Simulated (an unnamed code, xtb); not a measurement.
Species: SrCl, charge 1, multiplicity 1. SMILES: [Cl][Sr+]

Atoms: Sr1, Cl2. Bonds: Sr1-Cl2.

Optimised bond lengths (Å) and angles (degrees) at several levels: GFN-FF with xtb; GFN1-xTB with xtb; PBE/def2-TZVP with the unnamed code; PBE0/def2-TZVP with the unnamed code; MP2/def2-TZVP with the unnamed code. The MP2 run froze 9 of the 13 occupied orbitals, including the Sr 4s and 4p shells; leaving these shells uncorrelated tends to lengthen the bond.

```json
[
 {"coordinate": "Sr1-Cl2", "GFN-FF": "2.728", "GFN1-xTB": "2.447", "PBE/def2-TZVP": "2.466", "PBE0/def2-TZVP": "2.462", "MP2/def2-TZVP": "2.527"}
]
```
